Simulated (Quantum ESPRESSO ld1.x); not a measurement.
Problem. Ra68+, configuration [Ar] 3d2. Method: scalar-relativistic Kohn-Sham, LDA (Slater exchange, Perdew-Wang correlation), spin-polarised, spherical densities, point nucleus; open shells are filled with parallel spins first; computed with ld1.x of Quantum ESPRESSO 7.5. Some entries of the table are withheld. Estimate them.

orbital  occ.  eigenvalue (Ry)  <r> (bohr)  r(max) (bohr)
1s up       1         -8053.81     0.01456         0.0088
1s down     1         -8053.78     0.01456         0.0088
2s up       1         -1795.45     0.06082          0.051
2s down     1         -1794.45     0.06079          0.051
2p up       3         -1575.12     0.05595          0.044
2p down     3         -1574.27     0.05592          0.044
3s up       1         -693.311      0.1499          0.141
3s down     1         -692.121      0.1500          0.141
3p up       3         -629.967         (1)          0.141
3p down     3         -628.798         (2)          0.141
3d up       2              (3)      0.1344          0.114
3d down     0              (4)      0.1346          0.114
4s up       0         -360.275      0.2847          0.286
4s down     0         -359.843      0.2849          0.286
4p up       0         -335.104      0.2917            (5)
4p down     0         -334.687      0.2920            (6)

Solution. 
(1) 3p up <r> (bohr): 0.1508
(2) 3p down <r> (bohr): 0.1509
(3) 3d up eigenvalue (Ry): -581.093
(4) 3d down eigenvalue (Ry): -579.636
(5) 4p up r(max) (bohr): 0.295
(6) 4p down r(max) (bohr): 0.295

Cost: the calculation behind this took 0.68 s of wall time on one thread (processor not recorded).
